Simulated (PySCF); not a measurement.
**Fine-structure interval of Hs⁹¹⁺ by level of theory**

Hs⁹¹⁺ [Ne] 3s2 3p5 [3p1/2^2 3p3/2^3, M_J = 3/2] → Hs⁹¹⁺ [Ne] 3s2 3p5 [3p1/2^1 3p3/2^4, M_J = 1/2], as a difference of total energies. Calculation: PySCF 2.14, in an even-tempered Gaussian basis (17 s from 43 bohr⁻², ratio 2.4; 15 p from 55 bohr⁻², ratio 2.4; 4 d from 190 bohr⁻², ratio 2.6; 4 f from 280 bohr⁻², ratio 2.6); the two-component X2C-1e Hamiltonian. Correlated levels: 1s2 frozen; the 44 highest virtual spinors dropped. "Screened" scales the spin-orbit matrix elements by Boettger's factors to mimic the two-electron term; Breit and QED terms are absent.

```
                    method  fine-structure interval (cm⁻¹)
 GHF (screened spin-orbit)                        19428000
GMP2 (screened spin-orbit)                        19427000
     GHF (bare spin-orbit)                        19925000
```
